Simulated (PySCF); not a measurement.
Unrelated species, one level of theory. Computed with TDDFT B3LYP/def2-SVPD, vertical, gas phase, core orbitals frozen in the response (PySCF 2.14.0, density-fitted response routines). Geometries: GFN2-xTB; one conformer of each isolated species. Triplets are in the Tamm–Dancoff approximation. 'Strongest' means the level of largest summed f among the lowest 8 singlets; it needn't be the same kind of state in each.

Task: Rank by computed lowest singlet excitation energy, lowest first.
A. `O[C@H](/C=C/OC=O)C`
B. `CC1=CP=C(F)O1`
C. `OC1CCCCC1`
D. `C=COCCCC`
E. `O=C1C[C@H](CCO)O1`

Result: B (5.16 eV), A (5.66 eV), E (5.91 eV), D (6.21 eV), C (6.66 eV).

```csv
SMILES,S1 (eV),f (strongest),LUMO (eV),strongest (eV),f (S1),T1 (eV),S1 mainly
Cc1cpc(F)o1,5.16,0.32,-1.03,6.63,0.070,3.17,H→L (92%)
C[C@H](O)/C=C/OC=O,5.66,0.32,-1.14,5.80,0.011,4.18,H-2→L (66%)
O=C1C[C@H](CCO)O1,5.91,0.07,-0.36,7.77,0.000,5.41,H-1→L (82%)
C=COCCCC,6.21,0.32,0.45,7.09,0.034,4.56,H→L (75%)
OC1CCCCC1,6.66,0.02,0.43,7.95,0.012,6.44,H→L (79%)
```

H and L stand for HOMO and LUMO.

- `Cc1cpc(F)o1`: Löwdin shares by element: HOMO carbon 54% or more, phosphorus 24% (atoms not listed hold the other 21%); LUMO phosphorus 35%, carbon 30% or more, oxygen 15%, fluorine 8%.
- `C[C@H](O)/C=C/OC=O`: Löwdin shares by element: HOMO carbon 53% or more, oxygen 26% or more (atoms not listed hold the other 21%); LUMO carbon 56% or more, oxygen 19% or more (atoms not listed hold the other 25%).
- `O=C1C[C@H](CCO)O1`: S1 has the pattern of n→π* at C=O.
- `C=COCCCC`: Löwdin shares by element: HOMO carbon 59% or more, oxygen 26%, hydrogen 4% or more; LUMO carbon 47% or more (atoms not listed hold the other 53%).
- `OC1CCCCC1`: Löwdin shares by element: HOMO oxygen 49%, carbon 32% or more (atoms not listed hold the other 19%); LUMO hydrogen 35% or more, oxygen 17% (atoms not listed hold the other 48%).

Cost: 5 timed runs behind this (TDDFT B3LYP/def2-SVPD; inputs of 11 to 19 atoms) needed 11 to 72 s of wall time each (median 44 s), on one thread of AMD EPYC 9B45 (where recorded). Some hosts were shared with other jobs.
